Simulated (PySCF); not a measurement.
## What went wrong, or what changed?

The sound run of [Lu(HCS2)]2+ (singlet in the valence; each metal's 4f electrons, 14 of them, lie in its core potential, out of spins and levels) uses PySCF 2.14.0, RKS BP86, Lu lcecp-1-SVP with ECP60, S def2-SVP, C def2-SVP, H def2-SVP; non-relativistic Hamiltonian with scalar-relativistic core potentials where named; density fitting; no spin-orbit coupling, grid (50, 194), threshold 1e-8 and 55 cycles at the relaxed geometry. This run, with dm0 from free metal ions and neutral atoms, differs:

```python
mol = gto.M(atom='''
Lu    -0.00000     0.00000    -0.38887
S      1.57643    -0.00000     1.54059
S     -1.57643     0.00000     1.54059
C     -0.00000     0.00000     2.24608
H      0.00000     0.00000     3.36408''',
    basis={'Lu': 'lcecp-1-SVP', 'S': 'def2-SVP', 'C': 'def2-SVP', 'H': 'def2-SVP'},
    ecp={'Lu': 'lcecp-1-SVP'},
    charge=2, spin=0)
mf = dft.RKS(mol, xc='B88,P86')
mf.grids.atom_grid = (50, 194)  # f atoms: unpruned, at least (60, 302)
mf = mf.density_fit()  # fitting sets: Lu AutoAux, S def2-universal-JKFIT, C def2-universal-JKFIT, H def2-universal-JKFIT
mf.conv_tol = 1e-08; mf.max_cycle = 8
mf.kernel(dm0)
```

**Question.** What was changed, and how did it end?

**Answer.** The cycle limit was cut. The SCF did not converge. It was all but converged: the last energy is already the sound run's, only the stopping test failed.
```
init E= -862.581984967061
cycle= 1 E= -873.880638942846  delta_E= -11.3  |g|=  1.2  |ddm|= 3.53
cycle= 2 E= -865.342579159287  delta_E= 8.54  |g|= 5.01  |ddm|= 6.96
cycle= 3 E= -874.145091339549  delta_E= -8.8  |g|= 0.709  |ddm|= 6.04
cycle= 4 E= -874.154474039817  delta_E= -0.00938  |g|= 0.655  |ddm|= 1.54
cycle= 5 E= -874.289344432023  delta_E= -0.135  |g|= 0.163  |ddm|= 0.68
cycle= 6 E= -874.298771660966  delta_E= -0.00943  |g|= 0.0368  |ddm|= 0.258
cycle= 7 E= -874.299138609638  delta_E= -0.000367  |g|= 0.011  |ddm|= 0.0409
cycle= 8 E= -874.29918211112  delta_E= -4.35e-05  |g|= 0.000755  |ddm|= 0.018
SCF not converged.
```

Run from Python with OMP_NUM_THREADS=2; the lines above give its settings.
It took 1.8 s on 2 threads of Arm Neoverse V1, with other jobs on the host.

An lcecp potential fixes the number of 4f electrons, so in runs with it no electron can move into or out of that shell.
